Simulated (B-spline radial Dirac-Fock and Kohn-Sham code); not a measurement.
**Internal conversion coefficients of Hs at 232 keV**

Z = 108 (hassium), transition energy 232 keV. The computed values come from a radial atomic solver: a Dirac-Hartree-Slater potential of the neutral atom with a Latter tail (no hole, which puts coefficients of high multipoles low close above an edge), finite nucleus with surface currents. Subshells that would emit electrons below 1 keV are left out.

```
subshell  electron energy (keV)        E3        E4      E5        M3      M5
       K                  57.91     0.164     0.203   0.235      16.9    16.1
      L1                 197.15     0.964      5.76    29.6      23.8     349
      L2                 198.05      7.82      54.2     310      5.18     109
      L3                 206.96      1.66      10.3    56.2      16.3    1150
      M1                 222.73     0.337      2.26    13.1      7.50     147
      M2                 223.18      2.44      18.6     117      1.74    44.5
      M3                 225.32     0.534      3.40    19.5      5.57     477
      M4                 226.04    0.0194     0.950    18.1     0.116    16.1
      M5                 226.42    0.0235     0.575    7.92    0.0431    41.5
      N1                 229.40     0.107     0.737    4.39      2.31    48.8
      N2                 229.62     0.734      5.72    37.1     0.532    14.4
      N3                 230.22     0.161      1.04    6.04      1.71     154
      N4                 230.57   0.00680     0.341    6.63    0.0417    5.99
      N5                 230.67   0.00834     0.207    2.89    0.0154    15.4
      N6                 231.13  2.47e-05  0.000267  0.0215  6.28e-05  0.0722
      N7                 231.16  8.23e-06  0.000471  0.0226  3.01e-06  0.0555
   total                             15.3       107     648      83.3    2670
```

Problem. For a pure E4 transition, what fraction of decays emits a photon?

Solution. 1/(1 + α) = 0.00926 with the total α = 107; the total includes the outer subshells that are not listed.
